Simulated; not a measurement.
Values are calculated unless marked as measured or tabulated.
Q: These are the eigenvalues of the occupied orbitals of an atom or ion with whole-number occupations (eV). Code: a radial shooting solver on a logarithmic mesh with Libxc functionals. Model: non-relativistic Kohn-Sham, PBE, spin-polarised, spherical densities, point nucleus.

1s: -87261.82
2s: -14880.48
2p: -14358.12
3s: -3630.754
3p: -3379.392
3d: -2910.079
4s: -851.0945
4p: -738.3908
4d: -529.4085
4f: -243.2825
5s: -160.3637
5p: -119.9797
5d: -51.9130
6s: -16.8259
6p: -7.8302

Which element is it, and in what charge state? The configuration may be excited. Open shells, if any, are filled with parallel spins first.

A: Z = 86, radon, charge 0: Rn in [Rn]. The list shows which subshells hold electrons but not how many an open one holds; the 1s level, -3206.8 hartree, gives Z - s = 80.1 by -(Z - s)^2/2, which with screening narrows Z to a few neighbours, and the depths of the outer levels then fix element, charge and occupations together.

Run time: the calculation behind this took 0.22 s (wall time) on one thread (processor not recorded).
